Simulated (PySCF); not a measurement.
Structure problem from calculated spectra and properties.

Elements present: C, H, O and Si. Monoisotopic mass: 106.0450 u.

| Quantity | Value |
| --- | --- |
| Dipole | 1.07 D [PBE0/def2-SVPD] |
| UV, strongest line | among the 6 lowest singlet transitions: S4 at 7.98 eV (155 nm, f = 0.051) [TDDFT PBE0/def2-SVPD] |
| 13C NMR | chemical shifts (computed TMS as zero) by class: 52.0 (2 C), -2.8 (1 C) ppm [GIAO PBE0/pcSseg-1] |
| Polarisability | 69.6 au [PBE0/def2-SVPD] |
| Triplet | lowest triplet excitation (Tamm–Dancoff): 7.32 eV [TDA PBE0/def2-SVPD] |
| 1H NMR | chemical shifts (computed TMS as zero) by class: 4.61 (1 H), 3.86 (6 H), -0.02 (3 H) ppm [GIAO PBE0/pcSseg-1] |
| Rotational structure | rotational constants A, B, C: 3.167, 2.383, 1.604 GHz [GFN2-xTB] |
| NMR, other nuclei | isotropic shieldings of nuclei other than C and H, by class: 305 (2 O), 371 (1 Si) ppm [GIAO PBE0/pcSseg-1] |

Gas-phase values; electronic properties from PySCF, density fitting. Levels stand in brackets. NMR shifts are as computed; neighbouring signals can stand in another order in a measured spectrum. Geometry: GFN2-xTB, one conformer, isolated molecule. Each NMR value is the plain mean over a class of atoms that symmetry, rotation or inversion makes alike.

Question: Which formula fits the mass and the elements?

Answer: C3H10O2Si (calculated 106.0450). No other formula that holds each of these elements comes within 0.0003 u with a fitting electron parity and a possible valence count.

Question: Give a SMILES that accounts for the data.

Answer: Numbering: `[CH3:1][O:2][SiH:3]([CH3:4])[O:5][CH3:6]`. Its formula, C3H10O2Si, gives 0 degrees of unsaturation, so no ring and no π bond. 3 carbons fall into 2 classes; from least to most shielded: methoxy carbon [C1/C6] (52.0 ppm, 2 C), Si-methyl carbon [C4] (-2.8 ppm). Hydrogen classes from least to most shielded: 1 H on an oxygen-bound silicon, Si3 (4.61 ppm), 6 H on 2 methoxy carbons, C1/C6 (3.86 ppm), 3 H on an Si-methyl carbon, C4 (-0.02 ppm, a mean of values up to 0.6 ppm apart in this geometry). The other shieldings belong to: 305 ppm, silyl ether oxygen [O2/O5]; 371 ppm, oxygen-bound silicon [Si3]. The optimised geometry has point group C1 and is an asymmetric top. Structure: `CO[SiH](C)OC`. Computed isomers that give other values at the same levels: `CCOCO[SiH3]` (13C chemical shifts (computed TMS as zero) by class: 95.8 (1 C), 69.1 (1 C), 17.8 (1 C) ppm); `CC(C)O[SiH2]O` (13C chemical shifts (computed TMS as zero) by class: 66.5 (1 C), 27.3 (2 C) ppm); `CCC[SiH](O)O` (13C chemical shifts (computed TMS as zero) by class: 24.7 (1 C), 21.0 (1 C), 18.7 (1 C) ppm). The assignments are read from this structure; whether some other isomer fits the data as well wasn't checked.

Conformer computed: `[CH3:1][O:2][SiH:3]([CH3:4])[O:5][CH3:6]`: C1–O2–Si3–C4 178°, O2–Si3–O5–C6 63°.

Wall times with 16 atoms in the input: TDDFT PBE0/def2-SVPD, 27 s; PBE0/pcSseg-1 NMR shielding (4 runs), 16 to 35 s each. They ran on one thread of various Arm Neoverse and Intel Xeon processors. The times give a sense of scale, and aren't a controlled comparison. The hosts were shared with other jobs, which can slow a run.
